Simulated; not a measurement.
Values are calculated unless marked as measured or tabulated.
Task: The mean radii <r> (bohr) of the occupied orbitals of an atom or ion are listed with their occupations. Code: a radial shooting solver on a logarithmic mesh with Libxc functionals. Model: scalar-relativistic Kohn-Sham, PBEsol, spin-polarised, spherical densities, finite nucleus; Fermi nuclear charge, rms radius of each element as measured or else 0.836 A^(1/3) + 0.57 fm.

orbital  occ.      <r>
1s up       1  0.01239
1s down     1  0.01239
2s up       1  0.05151
2s down     1  0.05150
2p up       3  0.04870
2p down     3  0.04869
3s up       1   0.1260
3s down     1   0.1260
3p up       2   0.1286

Name the element and its charge. Open shells, if any, are filled with parallel spins first.

Result: Z = 98, californium, charge +84: Cf84+ in [Ne] 3s2 3p2. The 1s radius gives Z: for a bare nucleus <r> = (2 gamma + 1)/(2Z) with gamma = sqrt(1 - (Z/c)^2), 0.01223 bohr for Z = 98, and screening makes it slightly larger (0.01239 here). The occupations add up to 14, and the charge is Z minus that.

Timing: the calculation behind this took 0.1 s (wall time) on one thread (processor not recorded).
